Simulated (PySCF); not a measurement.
Geometry:
```csv
atom,x (Å),y (Å),z (Å)
C1,-2.753,1.832,-1.412
C2,-1.769,0.898,-0.780
C3,-0.491,0.788,-1.188
C4,0.483,-0.157,-0.537
C5,1.764,0.496,0.019
C6,2.489,1.342,-1.023
C7,2.702,-0.564,0.585
Ge8,-0.660,-1.019,0.834
C9,-0.893,-2.939,0.569
C10,-2.251,0.036,0.363
H11,-3.155,2.539,-0.667
H12,-3.619,1.279,-1.815
H13,-2.303,2.413,-2.231
H14,-0.150,1.401,-2.031
H15,0.798,-0.921,-1.275
H16,1.466,1.167,0.847
H17,1.870,2.179,-1.379
H18,3.415,1.770,-0.608
H19,2.767,0.732,-1.899
H20,3.021,-1.264,-0.206
H21,2.220,-1.157,1.379
H22,3.609,-0.111,1.015
H23,-0.166,-0.735,2.272
H24,-1.224,-3.133,-0.462
H25,-1.646,-3.347,1.260
H26,0.055,-3.471,0.734
H27,-3.093,-0.605,0.048
H28,-2.628,0.653,1.197
```

Geometry: PBE0-D3(BJ)/def2-SVP; GIAO absolute shieldings from PySCF 2.14.0 with density-fitted response routines, gas phase, non-relativistic, averaged over equivalent atoms.

At B97-2/pcSseg-1 (284 basis functions, 3 min wall time on 1 thread of an AMD EPYC, shared host):
| atoms | σ (ppm) |
| --- | --- |
| C2 | 38.8 |
| C3 | 48.0 |
| C4 | 138.3 |
| C5 | 148.7 |
| C7 | 157.4 |
| C1 | 158.4 |
| C6 | 160.3 |
| C10 | 161.5 |
| C9 | 186.0 |
| Ge8 | 1333.8 |
| H14 | 25.55 |
| H23 | 27.00 |
| H11/H12/H13 | 29.53 |
| H28 | 29.80 |
| H15 | 30.02 |
| H16 | 30.16 |
| H27 | 30.24 |
| H17/H18/H19 | 30.33 |
| H20/H21/H22 | 30.44 |
| H24/H25/H26 | 31.03 |

Q: Estimate the result of repeating the calculation with PBE0/pcSseg-1.

A: 
| atoms | σ at PBE0/pcSseg-1 | change |
| --- | --- | --- |
| C2 | 36.4 | -2.4 |
| C3 | 45.6 | -2.4 |
| C4 | 138.3 | +0.0 |
| C5 | 149.6 | +0.9 |
| C7 | 158.1 | +0.7 |
| C1 | 159.1 | +0.7 |
| C6 | 161.0 | +0.7 |
| C10 | 162.2 | +0.7 |
| C9 | 187.5 | +1.5 |
| Ge8 | 1343.5 | +9.7 |
| H14 | 25.41 | -0.14 |
| H23 | 26.83 | -0.17 |
| H11/H12/H13 | 29.42 | -0.11 |
| H28 | 29.69 | -0.11 |
| H15 | 29.92 | -0.10 |
| H16 | 30.06 | -0.10 |
| H27 | 30.13 | -0.11 |
| H17/H18/H19 | 30.24 | -0.09 |
| H20/H21/H22 | 30.35 | -0.09 |
| H24/H25/H26 | 30.94 | -0.09 |

The largest change is at Ge8 (germanium bonded to 3 C, H, in a 5-membered ring). Cost: 284 basis functions, 3.2 min wall time on 1 thread of an AMD EPYC, shared host. The order of the carbon signals is the same at both levels.

Relativistic effects, spin–orbit coupling among them, are left out; they matter for Ge and for the light atoms bonded to it.
